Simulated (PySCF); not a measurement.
C$_{4}$H$_{5}$, charge +1, singlet, geometry from GFN2-xTB (a state made from the parent by changing its charge); PySCF with CCSD/3-21G.

A correct input:

Here is a job for PySCF.
```python
from pyscf import gto, scf, cc

mol = gto.Mole()
mol.atom = '''
    C    -1.49423848   -1.06011019   -0.61523117
    C    -0.41244242   -0.48009847   -0.35546735
    C     0.19479465    0.54318263    0.48122317
    C     1.47225798    0.89394615    0.45708491
    H    -2.40691711   -1.56070880   -0.84553612
    H     0.32250204   -0.95470920   -1.03914524
    H    -0.52027962    1.00725480    1.14868765
    H     2.21646608    0.45832589   -0.19067782
    H     1.82599827    1.66831659    1.12101415
'''
mol.basis = '3-21g'
mol.charge = 1
mol.verbose = 3
mol.build()

mf = scf.RHF(mol)
mf.kernel()

mycc = cc.CCSD(mf)
mycc.kernel()
print('E(CCSD) = %.10f' % mycc.e_tot)
mf.analyze()
```

It converges to -153.49647 Eh.

Edit:
```diff
 mol.atom = '''
-    C    -1.49423848   -1.06011019   -0.61523117
-    C    -0.41244242   -0.48009847   -0.35546735
-    C     0.19479465    0.54318263    0.48122317
-    C     1.47225798    0.89394615    0.45708491
-    H    -2.40691711   -1.56070880   -0.84553612
-    H     0.32250204   -0.95470920   -1.03914524
-    H    -0.52027962    1.00725480    1.14868765
-    H     2.21646608    0.45832589   -0.19067782
-    H     1.82599827    1.66831659    1.12101415
+C    -2.82370149   -2.00331792   -1.16261841
+C    -0.77940322   -0.90725462   -0.67173594
+C     0.36810854    1.02646641    0.90938000
+C     2.78216437    1.68931339    0.86376530
+H    -4.54841414   -2.94931219   -1.59783170
+H     0.60944053   -1.80413892   -1.96369991
+H    -0.98318599    1.90343571    2.17070506
+H     4.18851386    0.86611041   -0.36032886
+H     3.45063663    3.15266144    2.11840973
 '''
```

**Question.** What does the program do after this edit?

**Answer.** Coordinates in bohr were typed where the program reads ångström. The run ends without an error, but with the wrong result: -152.37281 Eh against -153.49647 Eh for the correct input (705.1 kcal/mol). Signs: nuclear repulsion 51.46 Eh in place of 97.24 Eh.

Edit:
```diff
 mf = scf.RHF(mol)
+mf.max_cycle = 2
 mf.kernel()
```

**Question.** What does the program do after this edit?

**Answer.** The correlated step ran on an unconverged SCF. The run doesn't converge: `SCF not converged.`.

Edit:
```diff
 mycc = cc.CCSD(mf)
+mycc.max_cycle = 3
 mycc.kernel()
```

**Question.** Predict the outcome of the edited job.

**Answer.** mycc.max_cycle is too small. The run doesn't converge: `CCSD not converged`.
